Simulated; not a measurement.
V I, configuration [Ar] 3d3 4s1.75 4d0.25 (fractional occupations, a model configuration). Method: non-relativistic Kohn-Sham, LDA (Slater exchange, Perdew-Wang correlation), spin-unpolarised, spherical densities, point nucleus; computed with a radial shooting solver on a logarithmic mesh with Libxc functionals.

Local quantities along the radius. ELF = 1/(1 + alpha^2) is the electron localisation function; alpha = (tau - tau_W)/tau_unif compares the Pauli kinetic energy density with that of the uniform gas.

r (bohr),ELF,alpha
0.002175,1.000,0.01350
0.003019,1.000,0.01422
0.004192,1.000,0.01529
0.005819,1.000,0.01691
0.008077,1.000,0.01946
0.0113,0.999,0.02380
0.01569,0.999,0.03133
0.02178,0.998,0.04594
0.03024,0.994,0.07805
0.04198,0.975,0.1606
0.05827,0.858,0.4068
0.08089,0.460,1.084
0.1123,0.272,1.637
0.1559,0.535,0.9320
0.2181,0.813,0.4802
0.3028,0.796,0.5065
0.4203,0.266,1.660
0.5835,0.235,1.803
0.81,0.766,0.5529
1.124,0.762,0.5591
1.561,0.368,1.310
2.167,0.139,2.490
3.008,0.408,1.205
4.209,0.721,0.6222
5.843,0.438,1.132
8.112,0.000,51.97
11.26,0.000,50.01
15.63,0.003,18.66
21.7,0.007,12.24
30.12,0.003,17.33
41.82,0.000,77.21

On this mesh the ELF has minima near r = 0.11, 0.49, 2.2 bohr, which separate the shells, and maxima near 0.26 (0.84), 0.96 (0.81), 4.2 (0.72).

The run behind this took 0.09 s of wall time on one thread of Arm Neoverse V2. The host was shared with other jobs.
